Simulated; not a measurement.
Program: an electronic-structure code. Geometries: PBE0-D4/def2-TZVP. ΔE: electronic, gas phase. CCSD(T)/CBS adds triple-zeta CCSD(T) − MP2 to the extrapolated MP2 energy (def2 sets, frozen cores). This one scheme is used for every species. DFT in def2-TZVPP. One conformer a species, not always the lowest.

Reaction (ligand exchange at the Si–O bond): `O[SiH]1N=C1Cl` + NH₃ → `N[SiH]1N=C1Cl` + H₂O

```csv
level,ΔE (eV)
r2SCANh-D4,0.38
MP2/def2-TZVPP,0.37
```

Task: What does CCSD(T)/CBS give? (Estimate.)

Result: Computed: +0.35 eV. The listed levels differ from it by 0.03, 0.02 eV.

Largest T1 diagnostic among the species: 0.014.

At CCSD(T), def2-SVP lies +0.04 eV from the extrapolated value and def2-TZVPP +0.03 eV. Leaving LDA and LC-ωPBE aside and taking each functional with its dispersion term where it has one, the values, not all of them listed here, spread over 0.08 eV, from revPBE-D4 to B97M-V. In def2-TZVPP, CCSD(T) changes the Hartree–Fock value by −0.04 eV (the triples alone add −0.00 eV) and MP2 changes it by −0.05 eV.

CCSD(T)/CBS has its own doubt, a few kJ/mol and more with outer-core shells, so smaller differences from it don't rank the levels.

Wall-clock times of runs on species here (3 to 8 atoms): revPBE-D4/def2-TZVPP single point (4 runs), 0.2 to 2.4 s each; PBE0-D4/def2-TZVP vibrational analysis (4 runs), 0.8 s to 2.5 min each. They ran on 2 threads of various AMD EPYC and Intel Xeon processors (where recorded). Some hosts were shared with other jobs. The program was a development build.
